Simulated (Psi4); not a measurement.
The Psi4 input:
```
memory 2 GB

molecule mol {
1 3
  Cl   -0.000000   -0.000000   -0.463141
  O     0.000000    0.000000    0.984174
}

set basis def2-sv(p)
set reference uks

energy('bp86')
print_variables()
```

Q: What does this run give for the total energy, number of basis functions, nuclear repulsion energy, <S^2>?

A: 
The total energy is -534.7381 Eh, the number of basis functions comes out as 32 and the nuclear repulsion energy is 49.7253 Eh. The <S^2> comes out as 2.003.

These values belong to the state on which the SCF converged, which isn't shown to be the lowest.
